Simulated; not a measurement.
`CC[SiH2][GaH2]` + H–F → `CC[SiH2]F` + `[GaH3]`  (cleavage of the Si–Ga bond)

Program: an electronic-structure code. Geometries: PBE0-D4/def2-TZVP. ΔE: electronic, gas phase. CCSD(T)/CBS is the MP2 limit (def2-TZVPP, def2-QZVPP) plus CCSD(T) − MP2 in def2-TZVPP, frozen cores. This one scheme is used for every species. Functionals use def2-TZVPP. B3LYP here is the variant with VWN-RPA as its local correlation; programs differ in this. For Ga outer-core shells are correlated without core-valence functions, which leaves a few kJ/mol of doubt a bond. Scalar relativity is left out up to krypton. One conformer a species, not always the lowest.

```json
{"level": "BLYP-D4", "ΔE (kcal/mol)": "-28.1", "difference from CCSD(T)/CBS": "-0.2"}
{"level": "B3LYP-D4", "ΔE (kcal/mol)": "-29.2", "difference from CCSD(T)/CBS": "-1.3"}
{"level": "ωB97M-V", "ΔE (kcal/mol)": "-30.6", "difference from CCSD(T)/CBS": "-2.7"}
{"level": "PBE0", "ΔE (kcal/mol)": "-26.6", "difference from CCSD(T)/CBS": "1.3"}
{"level": "B3LYP", "ΔE (kcal/mol)": "-31.4", "difference from CCSD(T)/CBS": "-3.5"}
{"level": "r2SCANh", "ΔE (kcal/mol)": "-29.7", "difference from CCSD(T)/CBS": "-1.8"}
{"level": "RPA@PBE/def2-TZVPP", "ΔE (kcal/mol)": "-28.8", "difference from CCSD(T)/CBS": "-0.9"}
{"level": "HF/def2-SVP", "ΔE (kcal/mol)": "-34.3", "difference from CCSD(T)/CBS": "-6.4"}
{"level": "MP2/def2-SVP", "ΔE (kcal/mol)": "-29.5", "difference from CCSD(T)/CBS": "-1.6"}
{"level": "CCSD/def2-SVP", "ΔE (kcal/mol)": "-29.0", "difference from CCSD(T)/CBS": "-1.1"}
{"level": "CCSD(T)/CBS", "ΔE (kcal/mol)": "-27.9", "difference from CCSD(T)/CBS": "0"}
```

Largest T1 diagnostic among the species: 0.013.

The D4 term adds +2.3 kcal/mol with B3LYP and +1.3 kcal/mol with PBE0; it sums over pairs of atoms, weighted by their polarisabilities, and B3LYP, whose exchange is more repulsive, gets the larger term. From BLYP to BHLYP (50 % exact exchange), in def2-TZVPP and without D4, ΔE moves by −3.0 kcal/mol.

CCSD(T)/CBS has its own doubt, a few kJ/mol and more with outer-core shells, so smaller differences from it don't rank the levels.

Wall times of runs on species here (2 to 13 atoms): BLYP-D4/def2-TZVPP single point (4 runs), 0.15 to 2.1 s each on 2 to 4 threads; B3LYP-D4/def2-TZVPP single point (4 runs), 0.25 to 4.9 s each on 2 to 4 threads; PBE0-D4/def2-TZVP relaxation (4 runs), 0.76 to 42 s each on 2 to 4 threads, plus one NVIDIA H100 GPU for one of the runs; PBE0-D4/def2-TZVP vibrational analysis (4 runs), 1.2 s to 1.9 min each on 2 to 4 threads, plus one NVIDIA H100 GPU for one of the runs. They ran on AMD EPYC 7R13 or Intel Xeon 6975P-C (where recorded). Some hosts and some GPUs were shared, and the program was a development build.
